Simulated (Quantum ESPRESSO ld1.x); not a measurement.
Species: U83+. Configuration: [He] 2s2 2p5. Calculated with ld1.x of Quantum ESPRESSO 7.5: scalar-relativistic Kohn-Sham, LDA (Slater exchange, Perdew-Zunger correlation), spin-polarised, spherical densities, point nucleus; open shells are filled with parallel spins first.

Normalised radial functions P(r) = r R(r), r in bohr:

| r | 1s up | 2s down | 2p up |
|---|---|---|---|
| 0.001519 | 3.9687 | 1.5375 | 0.0789 |
| 0.00201 | 4.6691 | 1.7869 | 0.1232 |
| 0.002659 | 5.4139 | 2.0353 | 0.1916 |
| 0.003518 | 6.1584 | 2.2536 | 0.2966 |
| 0.004655 | 6.8297 | 2.3957 | 0.4554 |
| 0.006159 | 7.3247 | 2.3952 | 0.6910 |
| 0.00815 | 7.5150 | 2.1669 | 1.0301 |
| 0.01078 | 7.2718 | 1.6187 | 1.4980 |
| 0.01427 | 6.5125 | 0.6829 | 2.1044 |
| 0.01888 | 5.2658 | -0.6285 | 2.8200 |
| 0.02498 | 3.7199 | -2.1544 | 3.5458 |
| 0.03305 | 2.1986 | -3.5434 | 4.0946 |
| 0.04373 | 1.0267 | -4.3228 | 4.2225 |
| 0.05786 | 0.3513 | -4.1365 | 3.7485 |
| 0.07594 | 0.0837 | -3.0963 | 2.7634 |
| 0.1005 | 0.0112 | -1.6971 | 1.5611 |
| 0.1329 | 0.0007 | -0.6318 | 0.6247 |
| 0.1759 | 0.0000 | -0.1427 | 0.1583 |

1s up: eigenvalue -125161 eV, 0 radial nodes, <r> = 0.0136 bohr, 90 % of the charge inside 0.0252 bohr. 2s down: eigenvalue -30137 eV, 1 radial node at r = 0.0166 bohr, <r> = 0.0563 bohr, 90 % of the charge inside 0.0878 bohr. 2p up: eigenvalue -26553 eV, 0 radial nodes, <r> = 0.0522 bohr, 90 % of the charge inside 0.0850 bohr.

Timing: the run behind this needed 0.55 s of wall time on one thread (processor not recorded).
